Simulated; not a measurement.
Reaction (ligand exchange at the Sn–C bond): `[Cl][Sn]([Cl])([Cl])[c]1ccccc1` + `CC(C)(C)N` → `CC(C)(C)[NH][Sn]([Cl])([Cl])[Cl]` + `c1ccccc1`

Calculated with an electronic-structure code (gas phase, PBE0-D4/def2-TZVP geometries, no zero-point term in ΔE). CCSD(T)/CBS is the MP2 limit (def2-TZVPP, def2-QZVPP) plus CCSD(T) − MP2 in def2-TZVPP, frozen cores. def2 core potentials past Kr. For Sn outer-core shells are correlated without core-valence functions, which leaves a few kJ/mol of doubt a bond. Each species was taken in one conformer, which may not be the lowest.

`[Cl][Sn]([Cl])([Cl])[c]1ccccc1`:

Cartesian coordinates in Å:
```
Cl -0.828 -2.547 -2.980
Sn 0.579 -0.831 -2.339
Cl 2.759 -1.586 -2.435
Cl 0.396 0.782 -3.981
C 0.102 -0.148 -0.407
C 1.099 0.390 0.399
C 0.778 0.848 1.668
C -0.529 0.767 2.126
C -1.520 0.226 1.320
C -1.208 -0.235 0.050
H 2.124 0.448 0.050
H 1.552 1.267 2.300
H -0.776 1.125 3.119
H -2.540 0.159 1.682
H -1.986 -0.666 -0.571
```

`CC(C)(C)N`:

```xyz
16

C    -0.189    0.946    1.163
C     0.103    0.069   -0.047
C    -0.878    0.385   -1.168
C    -0.016   -1.406    0.343
N     1.443    0.413   -0.526
H    -0.108    2.001    0.894
H     0.523    0.746    1.969
H    -1.193    0.758    1.550
H    -0.666   -0.223   -2.053
H    -0.801    1.436   -1.453
H    -1.905    0.178   -0.860
H     0.203   -2.050   -0.513
H    -1.021   -1.650    0.699
H     0.691   -1.652    1.141
H     1.682   -0.159   -1.329
H     2.131    0.208    0.191
```

`CC(C)(C)[NH][Sn]([Cl])([Cl])[Cl]`:

```xyz
19

C     1.435    0.416   -0.126
C     0.227   -0.307    0.448
C     0.078   -1.682   -0.200
C     0.386   -0.459    1.959
N    -0.965    0.527    0.232
Sn   -1.340    1.478   -1.476
Cl   -0.792    0.392   -3.448
Cl   -0.250    3.501   -1.574
Cl   -3.609    1.878   -1.486
H     2.349   -0.140    0.088
H     1.369    0.505   -1.217
H     1.530    1.417    0.301
H     0.954   -2.305   -0.002
H    -0.799   -2.201    0.196
H    -0.037   -1.593   -1.283
H     1.260   -1.071    2.193
H     0.502    0.518    2.430
H    -0.491   -0.947    2.393
H    -1.807    0.073    0.569
```

`c1ccccc1`:

Cartesian coordinates in Å:
```
C 1.287 -0.281 -0.436
C 0.514 0.652 -1.111
C -0.773 0.934 -0.676
C -1.287 0.281 0.436
C -0.514 -0.652 1.111
C 0.773 -0.934 0.676
H 2.293 -0.501 -0.776
H 0.916 1.162 -1.980
H -1.376 1.663 -1.204
H -2.293 0.501 0.776
H -0.916 -1.162 1.980
H 1.377 -1.663 1.204
```

| species | HF/def2-SVP energy (Eh) |
| --- | --- |
| `[Cl][Sn]([Cl])([Cl])[c]1ccccc1` | -1821.50952 |
| `CC(C)(C)N` | -212.17414 |
| `CC(C)(C)[NH][Sn]([Cl])([Cl])[Cl]` | -1803.15042 |
| `c1ccccc1` | -230.53602 |

(1) Work out ΔE.

Largest T1 diagnostic among the species: 0.011.

## Answers

(1) ΔE = (-1803.15042) + (-230.53602) − (-1821.50952) − (-212.17414) = -0.00278 Eh = -7.3 kJ/mol. CCSD(T)/CBS gives -14.9 kJ/mol.

From BLYP to BHLYP (50 % exact exchange), in def2-TZVPP and without D4, ΔE moves by −3.4 kJ/mol. The D4 term adds −5.6 kJ/mol with B3LYP and −3.2 kJ/mol with PBE0; it sums over pairs of atoms, weighted by their polarisabilities, and B3LYP, whose exchange is more repulsive, gets the larger term. Leaving LDA and LC-ωPBE aside and taking each functional with its dispersion term where it has one, the values, not all of them listed here, spread over 8.0 kJ/mol, from B97M-V to B2PLYP. LDA lies −7.2 kJ/mol from PBE without D4.

B3LYP here is the variant with VWN-RPA as its local correlation; programs differ in this.

Wall-clock times of runs on species here (12 to 19 atoms): LC-wPBE/def2-TZVPP single point (3 runs), 2.6 to 8 s each on 4 to 6 threads, plus one NVIDIA H100 GPU for 2 of the runs; PBE0-D4/def2-TZVPP single point (4 runs), 2.5 to 6.5 s each on 4 to 6 threads, plus one NVIDIA H100 GPU for 2 of the runs; B97M-V/def2-TZVPP single point (4 runs), 3.3 to 14 s each on 4 to 6 threads, plus one NVIDIA H100 GPU for 2 of the runs; PBE0-D4/def2-TZVP relaxation (4 runs), 15 to 34 s each on 4 to 6 threads, plus one NVIDIA H100 GPU for 2 of the runs; CCSD(T)/def2-TZVPP single point (4 runs), 24 s to 10 min each on 4 to 6 threads, plus one NVIDIA H100 GPU for 2 of the runs; PBE0-D4/def2-TZVP vibrational analysis (2 runs), 4 to 5.1 min each on 4 threads, plus one NVIDIA H100 GPU for one of the runs. They ran on AMD EPYC 7R13 or Arm Neoverse V1 (where recorded). Some hosts and some GPUs were shared, so the times are rough. The program was a development build.
